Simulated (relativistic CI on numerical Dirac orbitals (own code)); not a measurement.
# Line list: Forbidden lines, Bh⁸⁷⁺

These numbers are calculated, not measured: Dirac-Coulomb-Breit CI, KLI orbitals optimised for each configuration, a model potential for QED, unscaled Slater integrals (own radial code, finite nucleus).

CI space (outside the closed core [Ne]): 3s2.3p6.3d2, 3s2.3p5.3d3, 3s.3p6.3d3, 3s2.3p6.3d.4s, 3s2.3p6.3d.4p, 3s2.3p6.3d.4d, 3s2.3p5.3d2.4s, 3s2.3p6.3d.4f, 3s2.3p5.3d2.4p, 3s2.3p6.4s2, 3s2.3p6.4s.4p, 3s2.3p5.3d2.4d, 3s2.3p6.3d.5s, 3s.3p6.3d2.4s, 3s2.3p6.3d.5p, 3s2.3p6.4p.4d, 3s2.3p6.3d.5d, 3s2.3p6.3d.5f, 3s.3p6.3d2.4p, 3s2.3p6.3d.5g, 3s2.3p6.3d.6p, 3s2.3p6.3d.6f, 3p6.3d4, 3p5.3d5, 3p5.3d4.4s, 3s2.3p6.4s.4d, 3s2.3p5.4s2.4d, 3s2.3p6.4p2, 3s2.3p5.4s.4p2, 3p6.3d3.4s, 3p5.3d3.4s2, 3s.3p6.3d.4s2, 3s.3p6.4s2.4p, 3s.3p6.4s2.4d. Double excitations out of closed p, d and f shells are left out; levels of such configurations are missing from the list, as are those of other unlisted configurations, and high levels can miss mixing partners. These lack a partner that the ground configuration has and come out too high: 3s2.3p5.3d2.4p, 3s2.3p5.3d2.4d.

```tsv
λ vac (Å)	Lower	Upper	Type	A (s⁻¹)	log gf
5.5379	3s2.3p5.3d3 3H°_6 [70]	3s2.3p5.3d3 3G°_5 [132]	M1	5.24e+10	-2.58
5.5410	3s2.3p5.3d3 3D°_3 [73]	3s2.3p5.3d3 3D°_2 [139]	M1	3.95e+10	-3.04
5.5501	3s2.3p5.3d3 3P°_0 [72]	3s2.3p5.3d3 3P°_1 [137]	M1	1.48e+10	-3.69
5.5533	3s2.3p5.3d3 3I°_7 [40]	3s2.3p5.3d3 3I°_6 [109]	E2	2.59e+09	-3.81
5.5533	3s2.3p5.3d3 3I°_7 [40]	3s2.3p5.3d3 3I°_6 [109]	M1	5.09e+10	-2.51
5.5646	3s2.3p5.3d3 5F°_4 [36]	3s2.3p5.3d3 5G°_4 [98]	M1	4.93e+09	-3.69
5.5671	3s2.3p5.3d3 5G°_6 [38]	3s2.3p5.3d3 3G°_5 [102]	E2	2.29e+09	-3.93
5.5671	3s2.3p5.3d3 5G°_6 [38]	3s2.3p5.3d3 3G°_5 [102]	M1	4.13e+10	-2.68
5.5697	3s2.3p5.3d3 3H°_6 [70]	3s2.3p5.3d3 3F°_4 [130]	E2	8.67e+09	-3.44
5.5791	3s2.3p5.3d3 5G°_5 [37]	3s2.3p5.3d3 5G°_4 [98]	M1	2.18e+10	-3.04
5.5800	3s2.3p5.3d3 3G°_5 [71]	3s2.3p5.3d3 3G°_5 [132]	E2	4.19e+09	-3.67
5.5800	3s2.3p5.3d3 3G°_5 [71]	3s2.3p5.3d3 3G°_5 [132]	M1	2.65e+10	-2.87
5.5819	3s2.3p5.3d3 1G°_4 [51]	3s2.3p5.3d3 3G°_3 [112]	M1	3.22e+10	-2.98
5.5876	3s2.3p5.3d3 3G°_3 [42]	3s2.3p5.3d3 3P°_2 [104]	M1	8.75e+09	-3.69
5.6020	3s2.3p5.3d3 3G°_5 [41]	3s2.3p5.3d3 3G°_5 [102]	E2	3.41e+09	-3.75
5.6020	3s2.3p5.3d3 3G°_5 [41]	3s2.3p5.3d3 3G°_5 [102]	M1	1.21e+10	-3.20
5.6044	3s2.3p5.3d3 3P°_2 [74]	3s2.3p5.3d3 3D°_2 [139]	M1	1.94e+10	-3.34
5.6073	3s2.3p5.3d3 3H°_6 [47]	3s2.3p5.3d3 3I°_6 [109]	E2	3.96e+09	-3.62
5.6073	3s2.3p5.3d3 3H°_6 [47]	3s2.3p5.3d3 3I°_6 [109]	M1	2.66e+10	-2.79
5.6123	3s2.3p5.3d3 3G°_5 [71]	3s2.3p5.3d3 3F°_4 [130]	M1	2.15e+10	-3.04
5.6172	3s2.3p5.3d3 3P°_2 [74]	3s2.3p5.3d3 3P°_1 [137]	M1	3.21e+10	-3.34
5.6259	3s2.3p5.3d3 3G°_5 [41]	3s2.3p5.3d3 5G°_4 [98]	M1	1.87e+10	-3.10
5.6264	3s2.3p5.3d3 3D°_3 [73]	3s2.3p5.3d3 3F°_4 [130]	M1	1.24e+10	-3.28
5.6302	3s2.3p5.3d3 3F°_4 [43]	3s2.3p5.3d3 5G°_4 [98]	M1	4.73e+09	-3.69
5.6370	3s2.3p5.3d3 3D°_1 [52]	3s2.3p5.3d3 3P°_0 [105]	M1	3.60e+10	-3.77
5.6436	3s2.3p5.3d3 3H°_6 [47]	3s2.3p5.3d3 3G°_5 [102]	M1	4.52e+09	-3.62
5.6446	3s2.3p5.3d3 3F°_4 [48]	3s2.3p5.3d3 3G°_5 [102]	M1	4.16e+09	-3.66
5.6688	3s2.3p5.3d3 3F°_4 [48]	3s2.3p5.3d3 5G°_4 [98]	M1	8.34e+09	-3.44
5.6893	3s2.3p5.3d3 3G°_3 [55]	3s2.3p5.3d3 3P°_2 [104]	M1	1.42e+10	-3.46
5.7097	3s2.3p5.3d3 1H°_5 [57]	3s2.3p5.3d3 3I°_6 [109]	E2	3.59e+09	-3.64
5.7097	3s2.3p5.3d3 1H°_5 [57]	3s2.3p5.3d3 3I°_6 [109]	M1	8.54e+09	-3.27
5.7290	3s2.3p5.3d3 3F°_4 [77]	3s2.3p5.3d3 3G°_5 [132]	M1	8.75e+09	-3.32
5.7310	3s2.3p5.3d3 1D°_2 [58]	3s2.3p5.3d3 3P°_2 [104]	M1	2.12e+10	-3.28
5.7313	3s2.3p5.3d3 3D°_3 [79]	3s2.3p5.3d3 3D°_2 [139]	M1	1.42e+10	-3.46
5.7474	3s2.3p5.3d3 1H°_5 [57]	3s2.3p5.3d3 3G°_5 [102]	M1	1.11e+10	-3.22
5.7524	3s2.3p5.3d3 3F°_4 [56]	3s2.3p5.3d3 5G°_4 [98]	M1	6.72e+09	-3.52
5.7560	3s2.3p5.3d3 1P°_1 [80]	3s2.3p5.3d3 3P°_1 [137]	M1	2.96e+10	-3.35
5.7630	3s2.3p5.3d3 3F°_4 [77]	3s2.3p5.3d3 3F°_4 [130]	M1	2.93e+10	-2.88
5.7791	3s2.3p5.3d3 3D°_3 [78]	3s2.3p5.3d3 3F°_4 [130]	M1	9.89e+09	-3.35
5.7966	3s2.3p5.3d3 3S°_1 [63]	3s2.3p5.3d3 3P°_2 [104]	M1	1.40e+10	-3.45
5.8227	3s2.3p5.3d3 3D°_3 [79]	3s2.3p5.3d3 3F°_4 [130]	M1	1.15e+10	-3.28
5.8237	3s2.3p5.3d3 1G°_4 [65]	3s2.3p5.3d3 3G°_5 [102]	M1	7.88e+09	-3.36
5.8291	3s2.3p5.3d3 3F°_3 [62]	3s2.3p5.3d3 5G°_4 [98]	M1	9.28e+09	-3.37
29.103	3s2.3p6.3d2 3F_3 [3]	3s2.3p6.3d2 3F_4 [11]	M1	6.15e+08	-3.15
29.976	3s2.3p6.3d2 3F_2 [1]	3s2.3p6.3d2 3F_3 [3]	M1	6.37e+08	-3.22
```

Terms are leading LS components. Brackets give the number of a level in order of energy, since labels repeat. The list gives strong lines, with weight on those to low levels, among the lowest 400 of 2019 levels, so that lines to higher ones, which can be the strongest, are missing. Levels whose partners in the same complex of configurations lie outside the list can be far off, and so can their lines. Rates are taken at the computed energies, electric ones in the length gauge.

At this charge energies of transitions that change n are usually good to better than 1 %, and those within a shell (Δn = 0) to a few per cent.

LS names give the leading component of a level, which can be under half, so a name can repeat, a term be missing and a line seem to break the LS rules.

The run behind this took 5.4 s (wall time) on one thread of Intel Xeon Platinum 8259CL (Skylake/Cascade Lake). The host was shared, so the time is rough.
